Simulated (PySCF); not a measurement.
## Po⁻ (polonium, charge -1) across methods

[Xe] 4f14 5d10 6s2 6p5, 2P determinant. All numbers are calculated (PySCF 2.14, a scalar-relativistic core potential, in aug-cc-pVQZ-PP with ECP60MDF (7s7p5d3f2g, 92 functions)). The B2PLYP total includes its PT2 part (frozen core); its orbital energies are those of the SCF part.

```csv
method,E (hartree),mean ε 6s β (eV),mean ε 6p α (eV),mean ε 6p β (eV),Σ⟨r²⟩ (bohr²),⟨S²⟩
BLYP,-237.8311,-9.835,0.362,0.797,94.77,0.753
PBE,-237.8845,-9.898,0.190,0.703,93.62,0.754
B2PLYP,-237.5397,-12.505,-1.374,-0.716,91.93,0.756
PW91,-237.9760,-9.948,0.161,0.669,93.54,0.754
r2SCAN,-237.9716,-10.121,-0.033,0.585,91.61,0.758
PBE0,-237.8670,-11.244,-0.665,-0.072,91.60,0.755
UHF,-236.76056,-14.499,-2.791,-1.853,91.36,0.762
TPSS,-237.7869,-9.877,0.176,0.695,92.57,0.754
LDA,-237.5692,-10.218,0.089,0.571,93.02,0.752
```

Energies and moments cover only the electrons outside the core potential. Spin-orbit coupling, absent here, splits the open shell strongly.

The highest occupied level is positive at BLYP, PBE, PW91, r2SCAN, TPSS, LDA: only the finite basis holds that electron, which in a density functional comes from self-interaction.
